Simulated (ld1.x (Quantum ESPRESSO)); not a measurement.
**Pseudopotential generation for Zn (Z = 30): ultrasoft, PBE, scalar-relativistic.**

ld1.x (Quantum ESPRESSO) 7.5 input, shortened:

```
&input
   title='Zn', zed=30., rel=1, dft='PBE', iswitch=3,
   config='[Ar] 3d10 4s2 4p0'
 /
 &inputp
   pseudotype=3, tm=.true., lloc=-2, rcloc=1.55,
   nlcc=.true., new_core_ps=.true., rcore=0.95,
   which_augfun='PSQ', rmatch_augfun=0.55
 /
6
4S  1  0   2.00   0.00  1.75  2.40  0.0
4S  1  0   0.00   4.25  1.75  2.40  0.0
4P  2  1   0.00   0.00  2.40  3.05  0.0
4P  2  1   0.00   5.20  2.40  3.05  0.0
3D  3  2  10.00   0.00  0.70  0.90  0.0
3D  3  2   0.00   1.85  0.70  0.90  0.0
 &test
   configts(1)='3d10 4s2 4p0'
 /
```

(1) Does this generation succeed?

Results:

(1) No. ld1.x (Quantum ESPRESSO) 7.5 stopped with "chargeps: negative rho": the spherical valence density built from the smooth waves and the augmentation charge turned negative at some radius.

Timing: the run behind this lasted 0.79 s of wall time on one thread (processor not recorded).
